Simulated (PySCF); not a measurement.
This PySCF input asks for the NMR shieldings of `CO[Si@H](CCl)[SiH2]CCl`, C$_{3}$H$_{10}$Cl$_{2}$OSi$_{2}$; the geometry comes from GFN2-xTB.

```python
import basis_set_exchange as bse
import numpy as np
from pyscf import gto, dft
from pyscf.prop import nmr

atoms = """
C    -2.526476   -1.354983   -0.237002
O    -1.780445   -0.784197    0.795772
Si   -0.453716    0.155712    0.778587
C    -0.922657    1.915870    0.130249
Cl    0.537662    2.935804   -0.012104
Si    1.231669   -0.639284   -0.602829
C     2.933829   -0.017067    0.008321
Cl    3.181440   -0.608283    1.676017
H    -1.884661   -1.926335   -0.912216
H    -3.047243   -0.585561   -0.812159
H    -3.262390   -2.022325    0.212635
H    -0.280188    0.240341    2.224038
H    -1.373173    1.898396   -0.862017
H    -1.600097    2.443969    0.798940
H     1.329038   -2.107462   -0.647441
H     1.142640   -0.209043   -2.013255
H     3.003718    1.066978    0.046577
H     3.762294   -0.396210   -0.583769
"""
names = dict.fromkeys(["C", "O", "Si", "Cl", "H"], "pcSseg-1")
basis = {el: gto.basis.parse(bse.get_basis(n, elements=[el], fmt="nwchem")) for el, n in names.items()}
mol = gto.M(atom=atoms, basis=basis, charge=0, verbose=0)
mf = dft.RKS(mol, xc="PBE0")
mf.grids.level = 2
mf.grids.alignment = dft.numint.BLKSIZE   # the property module wants whole blocks of grid points
mf.conv_tol = 1e-9
mf.kernel()

calc = nmr.RKS(mf)   # GIAO
C = mf.mo_coeff
Co = C[:, mf.mo_occ > 0]
resp = mf.gen_response(singlet=True, hermi=2)
def vind(x):   # induced exchange potential for any number of trial vectors
    d = np.einsum("pi,xij,qj->xpq", C, 2 * x.reshape(-1, C.shape[1], Co.shape[1]), Co, optimize=True)
    return np.einsum("xpq,pi,qj->xij", resp(d - d.transpose(0, 2, 1)), C, Co, optimize=True).ravel()
mo1, _ = nmr.rhf.solve_mo1(calc, with_cphf=vind)
sigma = calc.kernel(mo1)
for i, s in enumerate(sigma):   # ppm
    w = np.linalg.eigvalsh((s + s.T) / 2)
    print("%2d %-2s iso %8.1f  s11 %8.1f  s22 %8.1f  s33 %8.1f" % (i, mol.atom_pure_symbol(i), w.mean(), *w))
```

Task: Give the expected output.

Result: 
```
 0 C  iso    132.9  s11    105.7  s22    108.5  s33    184.4
 1 O  iso    319.3  s11    239.5  s22    342.1  s33    376.2
 2 Si iso    361.6  s11    311.9  s22    354.2  s33    418.8
 3 C  iso    153.1  s11    126.3  s22    142.9  s33    190.2
 4 Cl iso    974.2  s11    874.4  s22    947.9  s33   1100.3
 5 Si iso    425.0  s11    394.1  s22    414.3  s33    466.7
 6 C  iso    155.9  s11    135.0  s22    141.1  s33    191.8
 7 Cl iso    904.3  s11    808.8  s22    816.9  s33   1087.2
 8 H  iso     28.3  s11     23.8  s22     27.0  s33     34.0
 9 H  iso     28.2  s11     23.5  s22     26.4  s33     34.6
10 H  iso     27.7  s11     23.3  s22     25.1  s33     34.7
11 H  iso     26.3  s11     23.0  s22     25.7  s33     30.3
12 H  iso     28.5  s11     23.2  s22     27.3  s33     35.0
13 H  iso     28.4  s11     22.3  s22     27.5  s33     35.4
14 H  iso     27.6  s11     23.6  s22     26.5  s33     32.7
15 H  iso     27.4  s11     24.3  s22     25.4  s33     32.6
16 H  iso     28.4  s11     24.1  s22     26.5  s33     34.7
17 H  iso     28.4  s11     22.3  s22     27.5  s33     35.5
```

These numbers come from an equivalent density-fitted implementation of the same equations, which agrees with the script to about 0.01 ppm for H and up to a few tenths of a ppm for heavy atoms, so last digits may differ.

Task: Turn these shieldings into chemical shifts. References, each an isolated molecule treated in the same way: ¹³C (σref 186.93), ²⁹Si (σref 349.16), ¹H (σref 31.72) against TMS; ¹⁷O (σref 336.08) vs H2O; HCl for ³⁵Cl (σref 949.78).

Result: Averaging equivalent atoms: C 0: 54.1; C 3: 33.8; C 6: 31.0; O 1: 16.8; Si 2: -12.5; Si 5: -75.9; Cl 7: 45; Cl 4: -24; H 11: 5.37; H 15: 4.27; H 14: 4.13; H 8/9/10: 3.67; H 13: 3.29; H 17: 3.28; H 16: 3.28; H 12: 3.20 ppm. Experimental scales use liquid or dissolved standards, which lie at an offset from isolated H2O (liquid H2O: subtract about 36 ppm).

Size and cost of the density-fitted run: 214 basis functions, 82 s wall time on 1 thread of an Arm Neoverse N1, shared host; peak memory 0.95 GiB.
